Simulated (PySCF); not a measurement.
Choosing a basis for TDDFT

Compound: C₃H₇PSi.
Geometry (PBE0-D3(BJ)/def2-SVP, Å), atoms numbered from 1 in this order:
```
atom  x, y, z in Å
C1     2.509    0.392   -0.284
C2     1.148    0.082    0.110
C3     0.004   -0.180    0.444
Si4   -1.722   -0.551    0.904
P5    -3.230    0.241   -0.590
H6     2.524    1.025   -1.185
H7     3.037    0.932    0.518
H8     3.075   -0.526   -0.503
H9    -1.915   -2.029    0.995
H10   -2.038    0.061    2.228
H11   -2.504   -0.261   -1.714
H12   -2.613    1.528   -0.654
```

TDDFT with PBE0 (PySCF), vertical singlets, core orbitals frozen in the response, spherical d and f functions. One conformer (not necessarily the lowest) at the PBE0-D3(BJ)/def2-SVP geometry, without solvent, vibrations or thermal averaging.

```tsv
basis	functions	diffuse	S1 (eV)	S2 (eV)	S3 (eV)	S4 (eV)	S5 (eV)	LUMO (eV)	α (au)
6-31G*	92	no	5.74	5.95	5.97	6.77	6.78	-0.01	78.7
6-31+G*	112	yes	5.72	5.86	5.92	6.19	6.51	-0.28	87.2
def2-SVP	113	no	5.76	5.98	5.99	6.82	6.84	-0.01	81.3
def2-SVPD	164	yes	5.72	5.89	5.91	6.45	6.51	-0.19	94.8
aug-cc-pVDZ	186	yes	5.69	5.81	5.88	6.05	6.39	-0.32	97.0
def2-TZVP	209	no	5.69	5.87	5.88	6.42	6.63	-0.18	91.1
def2-TZVPD	260	yes	5.66	5.81	5.85	6.22	6.31	-0.27	96.8
```

Q: Compare the sets with the largest diffuse one.

A: States are compared by their number. Against the largest diffuse basis here (def2-TZVPD, itself not a converged limit), sets without diffuse functions differ by up to 0.10 eV in S1 and 0.53 eV in S5; the smaller diffuse sets differ by up to 0.06 and 0.20 eV. S1 is led by HOMO-1→LUMO (66%) in 6-31G* and by HOMO→LUMO+2 (52%) in def2-TZVPD. State by state, the largest deviation of a set without diffuse functions is S1 0.10, S2 0.17, S3 0.14, S4 0.61, S5 0.53 eV. The same number needn't mean the same state in each row. Against def2-TZVPD the polarisability deviates by -19% in 6-31G*, -10% in 6-31+G*, -16% in def2-SVP, -2% in def2-SVPD, 0% in aug-cc-pVDZ, -6% in def2-TZVP. A single + in a Pople set puts diffuse functions on heavy atoms only.

Wall times with 12 atoms in the input: TDDFT PBE0/6-31+G*, 10 s; TDDFT PBE0/6-31G*, 15 s; TDDFT PBE0/def2-SVP, 19 s; TDDFT PBE0/aug-cc-pVDZ, 22 s; TDDFT PBE0/def2-TZVP, 24 s; TDDFT PBE0/def2-TZVPD, 32 s; TDDFT PBE0/def2-SVPD, 3 min. They ran on one thread of Arm Neoverse N1 or Arm Neoverse V1. This isn't a like-for-like benchmark. The hosts were shared with other jobs, which can slow a run.
